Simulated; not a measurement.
A geometry optimisation was started from the structure below. [WF5(OH)]+ (intended: bonds 5 F–W, 1 H–O, 1 O–W), every atom displaced at random, sigma 0.20 A.

```xyz
8

W     -0.0759     0.6598     0.1507
F     -0.9935     2.1131    -0.4713
F      1.2540     1.1144     0.6864
F      0.5624     0.1022    -1.8339
F     -1.0143     0.3300     1.6998
F     -1.6124    -0.6761    -0.8926
O      0.7432    -1.5037     0.3920
H      1.1365    -2.1397     0.2688
```
Charge +1, spin multiplicity 2.

**Question.** Where does a relaxation with PBE/def2-TZVP with def2 ECPs, unrestricted as run take it?

**Answer.** After 11 energy evaluations the energy has fallen by 188.4 kcal/mol and the intended bonds are there. The end point (Cs): minimum.

Final geometry:
```xyz
8

W     -0.2627     0.4888    -0.0562
F     -0.9619     2.0710    -0.5616
F      1.3276     0.9594     0.7289
F      0.6546     0.2029    -1.6233
F     -1.0253     0.4399     1.6035
F     -1.5125    -0.7281    -0.6257
O      0.5925    -1.4576     0.5715
H      1.1878    -1.9763    -0.0373
```

At the end point <S²> = 0.75. Spin–orbit coupling is left out, which matters for heavy atoms. The multiplicity was held at 2; other spin states were not compared, and one may lie lower. Bonds are judged by distance (1.2 times the sum of covalent radii, 1.32 for bridging hydrogen, 1.5 where pieces are held stiffly; atoms across a flat four-ring of two O, N, S or halogen bridges, and doubly bridged s-block atoms, are not joined).
